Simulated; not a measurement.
Consider the substitution at a C–N bond: `B[SiH2]CN` + HBr → `B[SiH2]CBr` + NH₃.

Program: an electronic-structure code. Geometries: PBE0-D4/def2-TZVP. ΔE: electronic, gas phase. CBS: MP2 limit from def2 TZ/QZ plus the TZ coupled-cluster correction, frozen cores. This one scheme is used for every species. DFT in def2-TZVPP. For Br outer-core shells are correlated without core-valence functions, which leaves a few kJ/mol of doubt a bond. Scalar relativity is left out up to krypton. One conformer a species, not always the lowest.

| level | ΔE (kJ/mol) |
| --- | --- |
| r2SCAN-D4 | -34.2 |
| PBE0-D4 | -31.8 |
| ωB97M-V | -32.7 |
| PBE | -31.8 |
| MP2/def2-TZVPP | -40.5 |
| CCSD(T)/def2-TZVPP | -35.4 |
| SCS-MP2/def2-QZVPP | -39.8 |
| HF/CBS(def2) | -30.8 |

(1) What does CCSD(T)/CBS give? (Best estimate.)

Largest T1 diagnostic among the species: 0.011.

Results:

(1) Computed: -38.0 kJ/mol. The listed levels differ from it by 3.8, 6.2, 5.3, 6.2, -2.5, 2.6, -1.8, 7.2 kJ/mol.

In def2-TZVPP, CCSD(T) changes the Hartree–Fock value by −4.3 kJ/mol (the triples alone add −1.6 kJ/mol) and MP2 changes it by −9.4 kJ/mol.

CCSD(T)/CBS has its own doubt, a few kJ/mol and more with outer-core shells, so smaller differences from it don't rank the levels.

Wall times of runs on species here (2 to 12 atoms): B97M-V/def2-TZVPP single point (3 runs), 1.2 to 14 s each on 2 threads; CCSD(T)/def2-TZVPP single point (4 runs), 0.89 s to 11 min each on 2 to 4 threads. They ran on various AMD EPYC and Arm Neoverse processors. The hosts were shared with other jobs. The program was a development build.
